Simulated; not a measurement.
Reactions of C$_{6}$H$_{5}$F$_{3}$Ti, SMILES `[F][Ti]([F])([F])[c]1ccccc1`.

Isolated molecules relaxed with PBE0-D4/def2-TZVP; ΔE leaves out vibrations. CBS: MP2 limit from def2 TZ/QZ plus the TZ coupled-cluster correction, frozen cores. This one scheme is used for every species. DFT in def2-TZVPP. def2 core potentials past Kr. For Se, Sn, Ti outer-core shells are correlated without core-valence functions, which leaves a few kJ/mol of doubt a bond. Scalar relativity is left out up to krypton. One conformer a species, not always the lowest.

| reaction | ωB97M-V (kJ/mol) | MP2/CBS(def2) (kJ/mol) | HF/CBS(def2) (kJ/mol) | ωB97X-V (kJ/mol) | CCSD(T)/CBS(def2) (kJ/mol) |
| --- | --- | --- | --- | --- | --- |
| `[F][Ti]([F])([F])[c]1ccccc1` + NH₃ → `[NH2][Ti]([F])([F])[F]` + `c1ccccc1` | -91 | -81 | -102 | -93 | -83 |
| `[F][Ti]([F])([F])[c]1ccccc1` + `O[SiH3]` → `[F][Ti]([F])([F])[O][SiH3]` + `c1ccccc1` | -173 | -165 | -196 | -178 | -167 |
| `[F][Ti]([F])([F])[c]1ccccc1` + `C[Si](C)(C)O` → `C[Si](C)(C)[O][Ti]([F])([F])[F]` + `c1ccccc1` | -183 | -178 | -202 | -187 | -179 |
| `[F][Ti]([F])([F])[c]1ccccc1` + H₂Se → `[F][Ti]([F])([F])[SeH]` + `c1ccccc1` | -110 | -111 | -111 | -109 | -107 |
| `[F][Ti]([F])([F])[c]1ccccc1` + HCl → `[F][Ti]([F])([F])[Cl]` + `c1ccccc1` | -163 | -156 | -177 | -165 | -154 |
| `[F][Ti]([F])([F])[c]1ccccc1` + `[F][Sn]([F])([F])[SeH]` → `[F][Ti]([F])([F])[SeH]` + `[F][Sn]([F])([F])[c]1ccccc1` | -33 | -36 | -21 | -34 | -31 |
| `[F][Ti]([F])([F])[c]1ccccc1` + CH₃NH₂ → `C[NH][Ti]([F])([F])[F]` + `c1ccccc1` | -102 | -101 | -105 | -104 | -100 |
| `[F][Ti]([F])([F])[c]1ccccc1` + `CCCOCC` → `CC[O][Ti]([F])([F])[F]` + `CCCc1ccccc1` | -205 | -216 | -203 | -208 | -205 |

Largest T1 diagnostic: 0.024, for `[F][Ti]([F])([F])[Cl]`.

Wall-clock times of runs on species here (2 to 21 atoms): PBE0-D4/def2-TZVPP single point (19 runs), 0.2 to 13 s each on 2 to 5 threads, plus one NVIDIA H100 GPU for 6 of the runs; PBE0-D4/def2-TZVP vibrational analysis (15 runs), 1.5 s to 5.7 min each on 2 to 5 threads, plus one NVIDIA H100 GPU for 4 of the runs. They ran on various AMD EPYC and Arm Neoverse processors (where recorded). Some hosts and some GPUs were shared with other jobs. The program was a development build.
